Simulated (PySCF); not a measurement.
**Frontier orbitals and the lowest excitations**

Species: C2H9NSi2.
Z-matrix (Å and degrees, GFN2-xTB geometry), rows numbered from 1:
```
C 
C   1  1.3258
N   2  1.3857  1  127.22
Si  3  1.7489  2  119.37  1    -0.55
Si  3  1.7480  2  115.24  1   179.09
H   1  1.0752  2  120.39  3  -179.82
H   1  1.0750  2  122.73  3     0.07
H   2  1.0841  1  119.00  3   179.81
H   4  1.4652  3  109.21  2    61.32
H   4  1.4588  3  105.91  2  -179.55
H   4  1.4647  3  109.18  2   -60.30
H   5  1.4663  3  108.56  2    61.52
H   5  1.4664  3  108.26  2   -57.74
H   5  1.4563  3  107.12  2  -178.05
```

Level of theory: TDDFT wB97X-D/def2-SVPD, vertical, gas phase, core orbitals frozen in the response (PySCF).

Frontier orbitals with the atoms that hold most of them (Löwdin shares over 4%, at most four atoms; ? is withheld):

```csv
orbital,ε (eV),atoms
HOMO-3,-11.88,"C2 17%, N3 16%, Si5 13%, Si4 11%"
HOMO-2,-11.45,"Si4 24%, Si5 14%, H10 13%, N3 10%"
HOMO-1,-10.97,"C2 18%, N3 14%, Si4 13%, C1 10%"
HOMO,-8.19,?
LUMO,1.80,?
LUMO+1,2.02,"C1 21%, C2 19%, Si5 18%, N3 9%"
LUMO+2,2.04,"Si5 33%, Si4 26%, H12 6%, H13 6%"
```

Q: Give the leading atoms of the LUMO.

A: Si5 (bonded to N and 3 H) 28%; Si4 (bonded to N and 3 H) 19%; H14 (bonded to Si) 7%; H12 (bonded to Si) 7%. By element: silicon 47%, hydrogen 14% or more.

Q: Give the leading atoms of the HOMO.

A: C1 (bonded to C and 2 H) 31%; N3 (bonded to C and 2 Si) 31%; C2 (bonded to C, N and H) 18%. By element: carbon 49%, nitrogen 31%.

Q: The HOMO–LUMO gap is 9.99 eV. Where does the response calculation put the lowest singlet, and from which orbitals?

A: S1 is at 5.78 eV (f = 0.0031), 4.22 eV below the gap, made of HOMO→LUMO (95%). 

Next come S2 at 6.14 eV (f 0.275), HOMO→LUMO+1 (94%); S3 at 6.42 eV (f 0.017), HOMO→LUMO+2 (56%), HOMO→LUMO+4 (36%); S4 at 6.76 eV (f 0.031), HOMO→LUMO+4 (47%), HOMO→LUMO+2 (23%), HOMO→LUMO+5 (10%); S5 at 7.03 eV (f 0.0011), HOMO→LUMO+5 (78%).

The TDDFT wB97X-D/def2-SVPD run behind this (14 atoms in its input) took 22 s of wall time on one thread of Arm Neoverse V2, with a peak memory of 0.74 GiB. The host was shared, so the time is rough.
